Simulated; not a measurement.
All-electron atom: the barium ion Ba13+ in [Ar] 3d10 4s2 4p5 4d7 5p1 (not the ground configuration). Method: non-relativistic Kohn-Sham, PBE, spin-polarised, spherical densities, point nucleus; open shells are filled with parallel spins first (spin-orbit coupling, left out, can overturn this in heavy ions); relativity is left out, which matters for an element this heavy; computed with a radial shooting solver on a logarithmic mesh with Libxc functionals.

Local quantities along the radius. ELF = 1/(1 + alpha^2) is the electron localisation function; alpha = (tau - tau_W)/tau_unif compares the Pauli kinetic energy density with that of the uniform gas (summed over spins).

r (bohr)	ELF	alpha
0.001179	1.000	0.02095
0.001535	1.000	0.02210
0.002015	0.999	0.02376
0.002624	0.999	0.02605
0.003444	0.999	0.02949
0.004521	0.999	0.03472
0.005886	0.998	0.04273
0.007726	0.997	0.05654
0.01006	0.994	0.08060
0.01321	0.984	0.1292
0.0172	0.950	0.2305
0.02257	0.820	0.4693
0.02963	0.519	0.9622
0.03858	0.324	1.445
0.05063	0.409	1.201
0.06593	0.649	0.7348
0.08654	0.736	0.5988
0.1136	0.555	0.8951
0.1479	0.341	1.391
0.1942	0.526	0.9485
0.2528	0.748	0.5804
0.3318	0.615	0.7909
0.4356	0.203	1.984
0.5672	0.547	0.9094
0.7444	0.770	0.5472
0.9694	0.513	0.9744
1.272	0.149	2.389
1.657	0.192	2.051
2.175	0.114	2.785
2.854	0.005	14.68

On this mesh the ELF has minima near r = 0.039, 0.15, 0.44, 1.5 bohr, which separate the shells, and maxima near 0.087 (0.74), 0.25 (0.75), 0.74 (0.77), 1.9 (0.20).

The run behind this took 0.2 s of wall time on one thread (processor not recorded).
